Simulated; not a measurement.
`C[NH][SnH]([F])[O]C` → `[CH2]` (triplet) + `C[O][SnH]([NH2])[F]`  (formal loss of a carbene)

Program: an electronic-structure code. Geometries: PBE0-D4/def2-TZVP. ΔE: electronic, gas phase. CBS: MP2 limit from def2 TZ/QZ plus the TZ coupled-cluster correction, frozen cores. This one scheme is used for every species. Triplets are unrestricted, without spin–orbit coupling. Elements past krypton have def2 core potentials. For Sn outer-core shells are correlated without core-valence functions, which leaves a few kJ/mol of doubt a bond. Each species was taken in one conformer, which may not be the lowest.

```
             level  ΔE (kJ/mol)
     HF/def2-TZVPP        245.4
SCS-MP2/def2-TZVPP        393.0
```

Q: What does CCSD(T)/CBS give? (An estimate is asked.)

A: The calculation gave: +391.4 kJ/mol. The listed levels differ from it by -146.0, 1.6 kJ/mol.

Largest T1 diagnostic among the species: 0.014.

The D4 term adds +10.8 kJ/mol with B3LYP and +5.9 kJ/mol with PBE0; it sums over pairs of atoms, weighted by their polarisabilities, and B3LYP, whose exchange is more repulsive, gets the larger term. In def2-TZVPP, CCSD(T) changes the Hartree–Fock value by +134.2 kJ/mol (the triples alone add +10.9 kJ/mol) and MP2 changes it by +144.8 kJ/mol. From PBE to PBE0 (25 % exact exchange), in def2-TZVPP and without D4, ΔE moves by −8.1 kJ/mol.

B3LYP here is the variant with VWN-RPA as its local correlation; programs differ in this.

CCSD(T)/CBS has its own doubt, a few kJ/mol and more with outer-core shells, so smaller differences from it don't rank the levels.

Wall-clock times of runs on species here (3 to 14 atoms): PBE0-D4/def2-TZVPP single point (3 runs), 0.5 to 2.5 s each on 2 to 4 threads, plus one NVIDIA H100 GPU for one of the runs; PBE0-D4/def2-TZVP vibrational analysis (2 runs), 1.9 to 95 s each on 2 to 4 threads. They ran on AMD EPYC 7R13 or Intel Xeon 6975P-C. The hosts and some GPUs were shared, and the program was a development build.
